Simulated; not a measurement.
Reaction (ligand exchange at a Ga–C bond): `B/C=[CH]\[GaH][SiH3]` + NH₃ → `[NH2][GaH][SiH3]` + `BC=C`

Calculated with an electronic-structure code (gas phase, PBE0-D4/def2-TZVP geometries, no zero-point term in ΔE). CCSD(T)/CBS adds triple-zeta CCSD(T) − MP2 to the extrapolated MP2 energy (def2 sets, frozen cores). This one scheme is used for every species. Functionals use def2-TZVPP. B3LYP here is the variant with VWN-RPA as its local correlation; programs differ in this. For Ga outer-core shells are correlated without core-valence functions, which leaves a few kJ/mol of doubt a bond. Scalar relativity is left out up to krypton. Each species was taken in one conformer, which may not be the lowest.

```tsv
level	ΔE (kcal/mol)
ωB97M-V	-12.4
B3LYP	-15.5
```

Q: What does CCSD(T)/CBS give? (Best estimate.)

A: Computed: -12.7 kcal/mol. The listed levels differ from it by 0.3, -2.8 kcal/mol.

Largest T1 diagnostic among the species: 0.015.

The D4 term adds +2.3 kcal/mol with B3LYP and +1.3 kcal/mol with PBE0; it sums over pairs of atoms, weighted by their polarisabilities, and B3LYP, whose exchange is more repulsive, gets the larger term. In def2-TZVPP, CCSD(T) changes the Hartree–Fock value by +5.6 kcal/mol (the triples alone add +0.9 kcal/mol) and MP2 changes it by +5.6 kcal/mol.

CCSD(T)/CBS has its own doubt, a few kJ/mol and more with outer-core shells, so smaller differences from it don't rank the levels.

Wall-clock times of runs on species here (4 to 13 atoms): PBE0-D4/def2-TZVPP single point (4 runs), 0.46 to 6.5 s each on 2 threads, plus one NVIDIA H100 GPU for one of the runs; PBE0-D4/def2-TZVP vibrational analysis (3 runs), 7.5 s to 1.8 min each on 2 threads. They ran on AMD EPYC 7R13 or Arm Neoverse V2 (where recorded). Some hosts and some GPUs were shared, and the program was a development build.
